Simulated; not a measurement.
Values are calculated unless marked as measured or tabulated.
At II, 84 electrons, occupied as [Hg] 6p4. Level of theory: non-relativistic Kohn-Sham, r2SCAN, spin-unpolarised, spherical densities, point nucleus; meta-GGA in the generalised Kohn-Sham scheme; relativity is left out, which matters for an element this heavy (a radial shooting solver on a logarithmic mesh with Libxc functionals).

Normalised radial functions P(r) = r R(r), r in bohr:

r              4d      4f       6p
0.001082   0.0000  0.0000   0.0005
0.00126    0.0000  0.0000   0.0007
0.001467   0.0001  0.0000   0.0010
0.001694   0.0001  0.0000   0.0013
0.001972   0.0001  0.0000   0.0017
0.002296   0.0002  0.0000   0.0023
0.002673   0.0003  0.0000   0.0031
0.003112   0.0005  0.0000   0.0041
0.003623   0.0007  0.0000   0.0054
0.004217   0.0012  0.0000   0.0071
0.00491    0.0018  0.0000   0.0094
0.005715   0.0027  0.0000   0.0123
0.006654   0.0042  0.0000   0.0160
0.007746   0.0065  0.0001   0.0206
0.009018   0.0098  0.0001   0.0264
0.01041    0.0146  0.0002   0.0331
0.01212    0.0219  0.0004   0.0416
0.01411    0.0327  0.0007   0.0515
0.01643    0.0484  0.0012   0.0628
0.01913    0.0708  0.0021   0.0751
0.02227    0.1025  0.0036   0.0878
0.02592    0.1462  0.0062   0.0995
0.03018    0.2052  0.0105   0.1088
0.03513    0.2825  0.0175   0.1134
0.0409     0.3803  0.0288   0.1105
0.04762    0.4989  0.0466   0.0975
0.05543    0.6345  0.0741   0.0722
0.06453    0.7778  0.1154   0.0339
0.07453    0.9053  0.1719  -0.0126
0.08676    1.0072  0.2553  -0.0672
0.101      1.0438  0.3685  -0.1181
0.1176     0.9805  0.5151  -0.1525
0.1369     0.7874  0.6949  -0.1572
0.1594     0.4523  0.9013  -0.1226
0.1855    -0.0080  1.1199  -0.0487
0.216     -0.5420  1.3287   0.0516
0.2514    -1.0680  1.5000   0.1519
0.2927    -1.4908  1.6062   0.2186
0.3408    -1.7296  1.6232   0.2215
0.3967    -1.7471  1.5418   0.1480
0.4618    -1.5630  1.3714   0.0106
0.5334    -1.2639  1.1514  -0.1446
0.6209    -0.9008  0.8906  -0.2861
0.7228    -0.5685  0.6361  -0.3551
0.8415    -0.3163  0.4180  -0.3206
0.9796    -0.1527  0.2497  -0.1813
1.14      -0.0630  0.1340   0.0333
1.328     -0.0218  0.0639   0.2749
1.546     -0.0061  0.0266   0.4950
1.799     -0.0014  0.0095   0.6535
2.095     -0.0002  0.0029   0.7260
2.439     0.0000  0.0007   0.7104
2.839     0.0000  0.0001   0.6225
3.279     0.0000  0.0000   0.4980
3.817     0.0000  0.0000   0.3534
4.443     0.0000  0.0000   0.2228
5.173     0.0000  0.0000   0.1236
6.022     0.0000  0.0000   0.0596
7.011     0.0000  0.0000   0.0246
8.161     0.0000  0.0000   0.0085

4d: eigenvalue -513.13 eV, 1 radial node at r = 0.185 bohr, <r> = 0.409 bohr, 90 % of the charge inside 0.606 bohr. 4f: eigenvalue -230.23 eV, 0 radial nodes, <r> = 0.410 bohr, 90 % of the charge inside 0.641 bohr. 6p: eigenvalue -14.689 eV, 4 radial nodes at r = 0.0718, 0.200, 0.467, 1.12 bohr, <r> = 2.53 bohr, 90 % of the charge inside 3.68 bohr.

Run time: the calculation behind this needed 0.13 s of wall time on one thread (processor not recorded).
